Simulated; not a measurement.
Reactions of CdClHO, SMILES `[OH][Cd][Cl]`.

Program: an electronic-structure code. Geometries: PBE0-D4/def2-TZVP. ΔE: electronic, gas phase. CBS: MP2 limit from def2 TZ/QZ plus the TZ coupled-cluster correction, frozen cores. This one scheme is used for every species. Functionals use def2-TZVPP. Elements past krypton have def2 core potentials. For Br, Cd, I outer-core shells are correlated without core-valence functions, which leaves a few kJ/mol of doubt a bond. Scalar relativity is left out up to krypton. One conformer a species, not always the lowest.

```
                                                           reaction  PBE0-D4 (kJ/mol)  CCSD/CBS(def2) (kJ/mol)  B2PLYP (kJ/mol)  ωB97X-V (kJ/mol)  CCSD(T)/CBS(def2) (kJ/mol)
   `[OH][Cd][Cl]` + `CC[SiH](F)Br` → `[Cl][Cd][Br]` + `CC[SiH](O)F`              -146                     -153             -148              -148                        -147
  `[OH][Cd][Cl]` + `F[Si](F)(F)I` → `[OH][Cd][F]` + `F[Si](F)(Cl)I`               133                      144              138               133                         140
                      `[OH][Cd][Cl]` + CH₃OH → `C[O][Cd][Cl]` + H₂O                 7                        8                8                 9                           7
                        `[OH][Cd][Cl]` + H₂S → `[OH][Cd][SH]` + HCl                25                       29               27                31                          26
`[OH][Cd][Cl]` + `CC[CH2][ZnH]` → `C[CH2][Cd][OH]` + `Cl[CH2][ZnH]`               156                      164              152               161                         159
                       `[OH][Cd][Cl]` + NH₃ → `[NH2][Cd][OH]` + HCl               132                      135              127               132                         130
               `[OH][Cd][Cl]` + `OCCCS` → `[OH][Cd][SH]` + `OCCCCl`                32                       36               32                35                          33
```

Largest T1 diagnostic: 0.017, for `[OH][Cd][F]`.

Wall-clock times of runs on species here (2 to 13 atoms): PBE0-D4/def2-TZVPP single point (20 runs), 0.2 to 6.5 s each on 2 to 4 threads; wB97X-V/def2-TZVPP single point (20 runs), 0.45 to 15 s each on 2 to 4 threads; CCSD(T)/def2-TZVPP single point (18 runs), 0.25 s to 3.8 min each on 2 to 4 threads, plus one NVIDIA H100 GPU for 3 of the runs; PBE0-D4/def2-TZVP vibrational analysis (16 runs), 0.8 s to 3 min each on 2 to 4 threads. They ran on various AMD EPYC, Arm Neoverse and Intel Xeon processors (where recorded). Some hosts and some GPUs were shared with other jobs. The program was a development build.
